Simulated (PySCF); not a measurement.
The numbers are results of M06-2X/def2-TZVP // B3LYP-D3(BJ)/def2-TZVP in PySCF 2.14.0, not measurements. Gas-phase values, no solvent. One relaxed conformer stands for a flexible species; it need not be the lowest. Excitations are Tamm–Dancoff values on a coarser integration grid. The basis has no diffuse functions, so Rydberg states are missing or too high.

Reference species (SMILES): `C1=[SiH]CN1` (neutral, multiplicity 1).

| Quantity | Value |
|---|---|
| brightest of the four lowest singlets (TDA) | 3.97 eV |
| T1 excitation (TDA) | 2.04 eV |

Changed species: `C=NC=[SiH2]` (C–N–C–Si torsion 180°).

Problem. What does the change do to the brightest of the four lowest singlets (TDA) and T1 excitation (TDA)?

Solution. the brightest of the four lowest singlets (TDA) rises by 0.66 eV, to 4.63 eV; the T1 excitation (TDA) rises by 0.07 eV, to 2.11 eV.
